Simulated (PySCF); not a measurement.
## How the electrostatic solvation energy scales with the dielectric constant

System: C3H11BN2, singlet, at a GFN2-xTB geometry. Level: PBE/6-31G run with PySCF. Sums are taken with unrounded values, so a last digit can differ.

IEF-PCM at a fixed geometry gives E(solvent) - E(gas) = -3.65 kcal/mol in dimethylsulfoxide (ε = 46.826). Other solvents: 2-propanol (ε = 19.264), toluene (ε = 2.3741), n-hexane (ε = 1.8819).

Estimate the other solvents by scaling with f(ε) = (ε - 1)/(2ε + 1) (Onsager, for a dipole).

f = 0.4842 for dimethylsulfoxide; each estimate is -3.65 × f(ε)/0.4842.
| solvent | f(ε) | estimate (kcal/mol) | IEF-PCM run (kcal/mol) |
|---|---|---|---|
| 2-propanol | 0.4621 | -3.48 | -3.45 |
| toluene | 0.2390 | -1.80 | -1.63 |
| n-hexane | 0.1851 | -1.39 | -1.24 |
The scaling leaves out higher multipoles, the cavity's shape and the solute's polarisation. Cavity and dispersion terms are in neither column.
